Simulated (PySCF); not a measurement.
Method: PBE-D3(BJ)/def2-TZVP // r2SCAN-D4/def2-TZVP in PySCF. Isolated molecules, 0 K electronic values unless said otherwise. One relaxed conformer stands for a flexible species; it need not be the lowest. Excitations are Tamm–Dancoff values on a coarser integration grid. The basis has no diffuse functions, so Rydberg states are missing or too high.

Reference species (SMILES): `N(/C=N/[H])=C` (C–N–C–N torsion 52°) (neutral, multiplicity 1).

```json
{
  "LUMO": "-2.41 eV",
  "T1 excitation (TDA)": "3.62 eV",
  "HOMO–LUMO gap": "3.96 eV",
  "S1 excitation (TDA)": "4.25 eV"
}
```

Changed species: `C(=N\[H])/C=N/[H]` (N–C–C–N torsion 180°).

Predict the effect on the LUMO, T1 excitation (TDA), HOMO–LUMO gap and S1 excitation (TDA).

the LUMO falls by 0.48 eV, to -2.89 eV; the T1 excitation (TDA) falls by 0.38 eV, to 3.24 eV; the HOMO–LUMO gap decreases by 0.39 eV, to 3.57 eV; the S1 excitation (TDA) drops by 0.37 eV, to 3.88 eV.
